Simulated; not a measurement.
All-electron atom: K V in [Ne] 3s2 3p3 (the NIST ground configuration).

Method: Dirac Kohn-Sham, RPBE, spin-unpolarised, spherical densities, finite nucleus; open shells are shared between the two j in proportion to 2j + 1; Fermi nuclear charge, rms radius 3.4349 fm; computed with a radial shooting solver on a logarithmic mesh with Libxc functionals.

Energy parts (hartree):
total: -596.88064
kinetic: 601.16001
electron-nucleus: -1387.65249
Hartree: 221.33125
exchange-correlation: -31.71940

Orbitals (lengths in bohr, moments of r in powers of bohr):
| orbital | occ. | eigenvalue (hartree) | <r^4> |
|---|---|---|---|
| 1s1/2 | 2 | -131.8810 | 0.0002010 |
| 2s1/2 | 2 | -15.32401 | 0.05559 |
| 2p1/2 | 2 | -12.70571 | 0.04683 |
| 2p3/2 | 4 | -12.59871 | 0.04796 |
| 3s1/2 | 2 | -3.29092 | 3.789 |
| 3p1/2 | 1 | -2.63351 | 5.128 |
| 3p3/2 | 2 | -2.62036 | 5.211 |

The highest occupied level is 3p3/2 at -71.304 eV. For comparison, the ionisation energy in NIST's Atomic Spectra Database is 82.7 eV (semi-empirical). In exact Kohn-Sham theory the highest level is minus the ionisation energy, but local and semilocal functionals leave it too shallow, through self-interaction and a potential that decays too fast; potentials with the right tail come closer.

Run on one thread of a shared host, so times are rough (AMD EPYC 7R43 64-Core Processor): 0.07 s of CPU time, 0.07 s wall, 14 iterations on 2189 mesh points.

Beside tabulated values, note that spin-unpolarised runs miss the spin-polarisation part of the exchange energy of open shells.
